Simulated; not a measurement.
All-electron atom: Ga4+ in [Ar] 3d9.

Method: Dirac Kohn-Sham, PBE, spin-unpolarised, spherical densities, point nucleus; open shells are shared between the two j in proportion to 2j + 1; computed with a radial shooting solver on a logarithmic mesh with Libxc functionals.

Energy parts (hartree):
| part | energy |
|---|---|
| total | -1939.53655 |
| kinetic | 1978.21721 |
| electron-nucleus | -4622.28437 |
| Hartree | 778.46701 |
| exchange-correlation | -73.93640 |

Orbitals (lengths in bohr, moments of r in powers of bohr):
1s1/2: occ. 2; eigenvalue (hartree) -378.0301; <r> 0.04860; <1/r> 31.30; <r^2> 0.003178; small-component weight 1.25e-02
2s1/2: occ. 2; eigenvalue (hartree) -48.56227; <r> 0.2176; <1/r> 6.885; <r^2> 0.05590; small-component weight 2.41e-03
2p1/2: occ. 2; eigenvalue (hartree) -43.23931; <r> 0.1883; <1/r> 6.844; <r^2> 0.04355; small-component weight 2.40e-03
2p3/2: occ. 4; eigenvalue (hartree) -42.22296; <r> 0.1918; <1/r> 6.669; <r^2> 0.04506; small-component weight 2.36e-03
3s1/2: occ. 2; eigenvalue (hartree) -7.57082; <r> 0.6469; <1/r> 2.208; <r^2> 0.4824; small-component weight 5.52e-04
3p1/2: occ. 2; eigenvalue (hartree) -5.84314; <r> 0.6635; <1/r> 2.083; <r^2> 0.5173; small-component weight 5.05e-04
3p3/2: occ. 4; eigenvalue (hartree) -5.70696; <r> 0.6735; <1/r> 2.042; <r^2> 0.5330; small-component weight 4.93e-04
3d3/2: occ. 3.6; eigenvalue (hartree) -2.79329; <r> 0.7415; <1/r> 1.741; <r^2> 0.6904; small-component weight 3.77e-04
3d5/2: occ. 5.4; eigenvalue (hartree) -2.77460; <r> 0.7457; <1/r> 1.731; <r^2> 0.6982; small-component weight 3.73e-04

The highest occupied level is 3d5/2 at -75.501 eV. For comparison, the ionisation energy in NIST's Atomic Spectra Database is 86.0 eV (semi-empirical). In exact Kohn-Sham theory the highest level is minus the ionisation energy, but local and semilocal functionals leave it too shallow, through self-interaction and a potential that decays too fast; potentials with the right tail come closer. The density falls to 0.001 e/bohr^3 at r = 2.38 bohr. Summed over all electrons, <r^2> = 10.77 bohr^2, which gives a Langevin (diamagnetic) susceptibility term of -8.53 x 10^-6 cm^3/mol.

Beside tabulated values, note that spin-unpolarised runs miss the spin-polarisation part of the exchange energy of open shells.

Time and hardware: the run behind this took 0.12 s of wall time on one thread (processor not recorded).
